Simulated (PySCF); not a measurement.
Isomers of C7H10O. The calculation used TDDFT PBE0/def2-SVPD, vertical, gas phase, core orbitals frozen in the response in PySCF. Geometries: GFN2-xTB; one conformer of each isolated species. Triplets are in the Tamm–Dancoff approximation.

A. `C=CC(C=C)=CCO`
B. `C=CCC(=C)C(C)=O`
C. `C#CCC(=O)C(C)C`

Lowest singlet levels (six at most, fewer where fewer were computed) with oscillator strengths:

1. 3.66 eV (f 0.000); 5.18 eV (f 0.036); 5.63 eV (f 0.161); 6.34 eV (f 0.010); 6.80 eV (f 0.034); 6.95 eV (f 0.001); T1 3.17 eV
2. 4.88 eV (f 0.174); 5.30 eV (f 0.296); 5.86 eV (f 0.052); 6.10 eV (f 0.000); 6.19 eV (f 0.070); 6.47 eV (f 0.020); T1 2.91 eV
3. 4.37 eV (f 0.002); 6.05 eV (f 0.001); 6.44 eV (f 0.029); 6.57 eV (f 0.002); 6.78 eV (f 0.004); 7.01 eV (f 0.007); T1 3.78 eV

Question: Match each spectrum to its molecule.

Answer: 1 = B, 2 = A, 3 = C.
- A: S1 at 4.88 eV, HOMO→LUMO (62%), HOMO→LUMO+1 (34%); Löwdin shares by element: HOMO carbon 68% or more (atoms not listed hold the other 32%); LUMO carbon 64% or more (atoms not listed hold the other 36%); HOMO -6.44 and LUMO -1.06 eV.
- B: S1 at 3.66 eV, HOMO→LUMO (95%); Löwdin shares by element: HOMO oxygen 60%, carbon 29% or more; LUMO carbon 60% or more, oxygen 18% (atoms not listed hold the other 22%); HOMO -7.29 and LUMO -1.71 eV.
- C: S1 at 4.37 eV, HOMO→LUMO (93%); Löwdin shares by element: HOMO oxygen 44%, carbon 31% or more (atoms not listed hold the other 25%); LUMO carbon 48% or more, oxygen 31% (atoms not listed hold the other 21%); HOMO -7.26 and LUMO -0.77 eV.

Run times: 3 timed runs behind this (TDDFT PBE0/def2-SVPD; inputs of 18 atoms) needed 52 s to 1.9 min of wall time each, on one thread of Intel Xeon Platinum 8259CL or Intel Xeon Platinum 8488C (where recorded). Some hosts were shared with other jobs, which can slow a run.
